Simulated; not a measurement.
`C#[C][Al]([CH3])[CH3]` + `[Cl][GaH][Cl]` → `C#[C][Ga]([Cl])[Cl]` + `[CH3][AlH][CH3]`  (formal exchange of groups at a C–Al bond)

Computed with an electronic-structure code on PBE0-D4/def2-TZVP structures; ΔE is electronic, products minus reactants. CCSD(T)/CBS is the MP2 limit (def2-TZVPP, def2-QZVPP) plus CCSD(T) − MP2 in def2-TZVPP, frozen cores. Functionals use def2-TZVPP. For Ga outer-core shells are correlated without core-valence functions, which leaves a few kJ/mol of doubt a bond. Scalar relativity is left out up to krypton.

Q: Is it downhill or uphill in electronic energy at CCSD(T)/CBS, and by how much? (Estimate.)

A: Computed: Uphill: ΔE = +9.5 kcal/mol.

Q: What do these levels give: BLYP-D4, PBE0-D4, RPA@PBE/def2-TZVPP, CCSD/def2-SVP, SCS-MP2/def2-QZVPP, HF/CBS(def2)? (Estimate.)

A: the program gave: BLYP-D4 10.6, PBE0-D4 10.1, RPA@PBE/def2-TZVPP 8.1, CCSD/def2-SVP 7.6, SCS-MP2/def2-QZVPP 8.8, HF/CBS(def2) 9.8 kcal/mol.

Largest T1 diagnostic among the species: 0.012.

At CCSD(T), def2-SVP lies −2.0 kcal/mol from the extrapolated value and def2-TZVPP −1.0 kcal/mol. In def2-TZVPP, CCSD(T) changes the Hartree–Fock value by −1.0 kcal/mol (the triples alone add −0.1 kcal/mol) and MP2 changes it by −1.3 kcal/mol.

Wall-clock times of runs on species here (4 to 12 atoms): BLYP-D4/def2-TZVPP single point (4 runs), 1.6 to 2.3 s each; PBE0-D4/def2-TZVP vibrational analysis (4 runs), 53 s to 2.8 min each. They ran on 2 to 4 threads of Arm Neoverse V1 or Arm Neoverse V2 (where recorded). Some hosts were shared, and the program was a development build.
